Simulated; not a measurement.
Intended: BFO, charge -1, doublet, at a GFN2-xTB geometry (a state made from the parent by changing its charge; the spin is typed, not shown lowest) (a gas-phase anion, which may not be bound at this level), BLYP/3-21G.

Input for the program:
Input:
```yaml
crystal:
  periodic: [false, false, false]
  atoms:
    - {symbol: F, position_ang: [-1.24683535, 0.25242514, 0.11009263]}
    - {symbol: B, position_ang: [0.20092821, -0.49119948, -0.30936392]}
    - {symbol: O, position_ang: [1.27710964, 0.02302140, 0.06949823]}
basis:
  gaussian:
    orbitals: 3-21G.json
hamiltonian:
  xc: blyp
total_charge: -1
```
The basis file holds 3-21G in the JSON format of the Basis Set Exchange.

It wrote (shortened):

```
Functional definition: BLYP
294 factors; integrals over basis functions are off by at most 2.6e-4 eV
mean field evaluation 1: about -5403.3099 eV, gradient 5.5e1 eV
mean field evaluation 2: about -5403.3060 eV, gradient 5.6e1 eV
mean field evaluation 4: about -5405.9530 eV, gradient 4.4e1 eV
mean field evaluation 8: about -5409.8430 eV, gradient 2.8e-1 eV
mean field evaluation 16: about -5342.6611 eV, gradient 1.5e2 eV
mean field -5409.84319686 eV, -198.8080705613 hartree, gradient 3.8e-5 eV, S^2 0.750000; 0 other end points of the search recorded, 0 dependent functions left out
reference -5409.84337303 eV, -198.8080770353 hartree; 12, 11 occupied and 15, 16 virtual orbitals, 294 factors
Total energy: -5409.84337303 eV, -198.8080770353 hartree
```

Task: Find the mistake and give the fix.

Result: The magnetization block was left out for an open shell. The run ends without an error, but with the result of another method (restricted open-shell): -198.80808 Eh against -198.80849 Eh for the correct input (0.257 kcal/mol). Mend: spin_polarized with the unpaired electrons.
```diff
 total_charge: -1
+magnetization: {spin_polarized: true, initial_magnetization: 1}
```
